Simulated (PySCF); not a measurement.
Compound: 3-bromothiophene, C4H3BrS.
Bonds: Br1–C2, C2–C3 (aromatic), C3–C4 (aromatic), C4–S5 (aromatic), S5–C6 (aromatic), C2–C6 (aromatic). Hydrogens: H7 on C3; H8 on C4; H9 on C6.

Level of theory: PySCF, PBE0-D3(BJ)/def2-TZVP geometry optimisation, gas phase.

Task: List the bond lengths and angles at this level.

Result: 
```json
{"bond": "Br1–C2", "length (Å)": "1.876"}
{"bond": "C2–C3", "length (Å)": "1.417"}
{"bond": "C3–C4", "length (Å)": "1.362"}
{"bond": "C4–S5", "length (Å)": "1.705"}
{"bond": "S5–C6", "length (Å)": "1.705"}
{"bond": "C2–C6", "length (Å)": "1.362"}
{"bond": "C3–H7", "length (Å)": "1.081"}
{"bond": "C4–H8", "length (Å)": "1.079"}
{"bond": "C6–H9", "length (Å)": "1.078"}
```

A selection of angles:
```json
{"angle": "Br1–C2–C3", "degrees": "122.8"}
{"angle": "Br1–C2–C6", "degrees": "123.4"}
{"angle": "C3–C2–C6", "degrees": "113.8"}
{"angle": "C2–C3–C4", "degrees": "111.4"}
{"angle": "C2–C3–H7", "degrees": "124.0"}
{"angle": "C4–C3–H7", "degrees": "124.7"}
{"angle": "C3–C4–S5", "degrees": "111.9"}
{"angle": "C3–C4–H8", "degrees": "127.9"}
{"angle": "S5–C4–H8", "degrees": "120.3"}
{"angle": "C4–S5–C6", "degrees": "92.5"}
{"angle": "S5–C6–H9", "degrees": "121.4"}
{"angle": "C2–C6–S5", "degrees": "110.5"}
{"angle": "C2–C6–H9", "degrees": "128.1"}
```

The C–C distances run from 1.362 Å (C2–C6, aromatic) to 1.417 Å (C2–C3, aromatic), a spread of 0.055 Å. The 6 heavy atoms lie in one plane (0.001 Å rms). The 5-membered ring C2–C3–C4–S5–C6 has internal angles of 92.5° to 113.8°; it is planar, 0.00 Å rms from its mean plane, widest ring torsion 0°.

Point group: Cs (every atom within 0.08 Å of its image). PBE0-D3(BJ)/def2-TZVP frequencies: not computed here.

Time: 2.1 min; peak memory 0.94 GiB. Hardware: one thread of an Arm Neoverse V2, no GPU, shared host with 192 logical CPUs at a one-minute load of 123. These figures are those of the optimisation.
